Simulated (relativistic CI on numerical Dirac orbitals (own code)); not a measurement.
**Sensitivity of the levels of Rg LXXII to α and to the nuclear radius**

Calculated at this level of theory: Dirac-Coulomb-Breit CI, orbitals from a KLI potential per configuration, derivatives by finite differences, unscaled Slater integrals, QED left out (own radial code, finite nucleus).

CI space (outside the closed core [Ar] 3d10 4s2): 4p⁶4d⁴, 4p⁶4d³4f, 4p⁶4d²4f², 4p⁵4d⁵, 4p⁶4d²5s². Levels of other configurations are missing.

With x = (α/α₀)² − 1 an excitation energy changes as ω = ω₀ + qx; K = 2q/ω₀ is the relative enhancement. Terms are leading LS components, so labels can repeat. The field-shift factor is F = δν/δ⟨r²⟩ for the transition from the lowest level.

Lowest level 4p⁶4d⁴ ³P0.

```tsv
Level	ω₀ (cm⁻¹)	q (cm⁻¹)	F (GHz/fm²)
4p⁶4d⁴ ⁵D1	1164716	1.281e+06	340
4p⁶4d⁴ ¹G4	1238720	1.275e+06	344
4p⁶4d⁴ ¹D2	1262034	1.284e+06	347
4p⁶4d⁴ ³F3	1278542	1.282e+06	348
4p⁶4d⁴ ⁵D2	2375344	2.559e+06	683
4p⁶4d⁴ ⁵D0	2380629	2.564e+06	684
4p⁶4d⁴ ³H4	2402349	2.56e+06	685
4p⁶4d⁴ ⁵D3	2412212	2.563e+06	686
4p⁶4d⁴ ³H5	2434312	2.555e+06	686
4p⁶4d⁴ ¹I6	2454926	2.551e+06	687
4p⁶4d⁴ ³D1	2466043	2.566e+06	690
4p⁶4d⁴ ³F3	2476631	2.557e+06	689
4p⁶4d⁴ ³G4	2488650	2.558e+06	690
4p⁶4d⁴ ³F2	2496390	2.561e+06	691
4p⁶4d⁴ ³F2	2565335	2.564e+06	697
4p⁶4d⁴ ³F4	2597896	2.565e+06	699
4p⁶4d⁴ ¹D2	2677170	2.573e+06	706
4p⁶4d⁴ ¹S0	2779004	2.581e+06	715
4p⁶4d⁴ ⁵D4	3617013	3.844e+06	1030
4p⁶4d⁴ ⁵D3	3620995	3.844e+06	1030
4p⁶4d⁴ ³D1	3649465	3.845e+06	1030
4p⁶4d⁴ ³G5	3665847	3.842e+06	1030
4p⁶4d⁴ ³H6	3670268	3.838e+06	1030
```

At this charge energies of transitions that change n are usually good to better than 1 %, and those within a shell (Δn = 0) to a few per cent.

(1) Which transition from the lowest level has the largest |K|?

Results:

(1) 4p⁶4d⁴ ⁵D1 at 1164716 cm⁻¹, K = 2.2.
